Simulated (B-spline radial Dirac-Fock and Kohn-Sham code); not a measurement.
## Photoemission from Bh at 4430 eV, detector at θ = 45°, φ = 0°

System: atomic bohrium in the configuration 1s2 2s2 2p6 3s2 3p6 3d10 4s2 4p6 4d10 4f14 5s2 5p6 5d10 5f14 6s2 6p6 6d5 7s2 (predicted ground configuration). These are calculated numbers from a radial finite-basis atomic code; the model is Dirac-Hartree-Slater photoionisation with a Latter tail; cross sections with all multipoles, angular parameters from the dipole term and its interference with E2. Thresholds are orbital energies of the model. For linearly polarised light dσ/dΩ = σ/(4π) [1 + β P₂(cos θ) + (δ + γ cos²θ) sin θ cos φ], with θ from the polarisation vector and φ the angle between the beam and the projection of the electron momentum on the plane normal to the polarisation. The dipole factor is 1 + βP₂ and the non-dipole term is the rest of the bracket. Open shells are filled statistically over j.

The run's input, task.json:

```json
{"items": [{
  "Z": 107,
  "q": 0,
  "cfg": [[1, 0, 2], [2, 0, 2], [2, 1, 6], [3, 0, 2], [3, 1, 6], [3, 2, 10], [4, 0, 2], [4, 1, 6], [4, 2, 10], [4, 3, 14], [5, 0, 2], [5, 1, 6], [5, 2, 10], [5, 3, 14], [6, 0, 2], [6, 1, 6], [6, 2, 5], [7, 0, 2]],
  "A": 270,
  "rrms": 5.9733,
  "do": "xps",
  "hv": [50.5, 66.0, 77.9, 116.0, 150, 266.0, 388.0, 589.0, 628.0, 692.0, 800, 1000, 1230.0, 1253.6, 1486.9, 2000, 2460.0, 2660.0, 2720.0, 3650.0, 4430.0, 5414.7, 6080.0, 8430.0, 8690.0, 10000.0, 10900.0, 11700.0, 13500.0, 15000]
}]}
```

Launch: `python xray2_run.py task.json out`

```
subshell  threshold (eV)  σ (kb)     β      γ       δ  dipole factor  non-dipole term  dσ/dΩ (kb/sr)
      4s          2505.9    6.70  1.20   1.21   0.004          1.300           +0.431          0.922
   4p1/2          2291.1    7.17  1.33   0.99  -0.015          1.333           +0.339          0.953
   4p3/2          1720.8    27.7  1.30   0.23  -0.004          1.326           +0.077           3.09
   4d3/2          1381.1    35.3  1.16  -0.08   0.025          1.289           -0.011           3.59
   4d5/2          1284.1    48.5  1.35  -0.04   0.022          1.336           +0.001           5.16
   4f5/2           835.7    27.7  1.09   0.50   0.141          1.273           +0.275           3.41
   4f7/2           807.5    33.8  1.07   0.54   0.142          1.267           +0.292           4.19
      5s           620.2    2.39  1.34   0.87  -0.004          1.336           +0.305          0.312
   5p1/2           526.2    2.55  1.59   0.51  -0.035          1.398           +0.155          0.315
   5p3/2           368.4    8.00  1.47   0.08  -0.009          1.367           +0.022          0.884
   5d3/2           229.9    8.15  1.32  -0.02   0.031          1.330           +0.015          0.873
   5d5/2           206.8    10.9  1.44   0.05   0.024          1.359           +0.036           1.22
   5f5/2           46.61    4.20  1.13   0.58   0.132          1.283           +0.297          0.528
   5f7/2           42.24    5.04  1.10   0.62   0.132          1.275           +0.314          0.637
      6s           103.3   0.567  1.38   0.80  -0.006          1.344           +0.278         0.0732
   6p1/2           71.61   0.536  1.64   0.42  -0.034          1.409           +0.124         0.0654
   6p3/2           42.37    1.39  1.50   0.06  -0.009          1.375           +0.014          0.153
   6d3/2            8.26   0.356  1.35  -0.01   0.032          1.337           +0.020         0.0385
   6d5/2            6.35   0.423  1.45   0.07   0.025          1.363           +0.043         0.0473
      7s            9.20  0.0622  1.38   0.78  -0.006          1.346           +0.273        0.00801
```
